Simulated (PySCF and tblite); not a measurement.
Results of a calculation; reference values are marked as such.
System: C₆H₆F (charge +1), numbered as in [F:1][C+:2]1[CH:3]=[CH:4][CH2:5][CH:6]=[CH:7]1.

For the shift of H on C5 from C5 to C4: electronic barrier 14.26 kcal/mol, zero-point change -1.80 kcal/mol, thermal and entropy terms at 200 K a further 0.10 kcal/mol (symmetry numbers apart). The minimum is C2v, the saddle C1. Geometries: B3LYP-D3(BJ)/def2-SVP; energies: PBE0/pcSseg-1 + D3(BJ), IEF-PCM dimethylsulfoxide; zero-point and thermal terms from GFN2-xTB harmonic modes (soft modes blended into free rotors). Rate constants are transition-state-theory values, counting equivalent paths, without tunnelling. (PySCF 2.14 with density fitting, tblite 0.8.)

Q: How many equivalent paths lead out of the minimum?

A: 4: the symmetry number of the minimum is 2, that of the saddle displaced along its mode 1, and the displaced saddle is chiral while the minimum is not, which doubles the count.

Q: Work out the rate at 200 K.

A: ΔG‡ = 12.56 kcal/mol; k_B T/h = 4.2×10¹² s⁻¹; exp(−ΔG‡/RT) = 1.9×10⁻¹⁴; times 4 gives k = 0.32 s⁻¹.

Tunnelling of the moving H, left out here, will speed the real process. The ion is treated without a counter-ion.

The run behind this (13 atoms in its input) took 2.5 min of wall time on one thread of Arm Neoverse V1, with a peak memory of 0.86 GiB. The host was shared, so the time is rough.
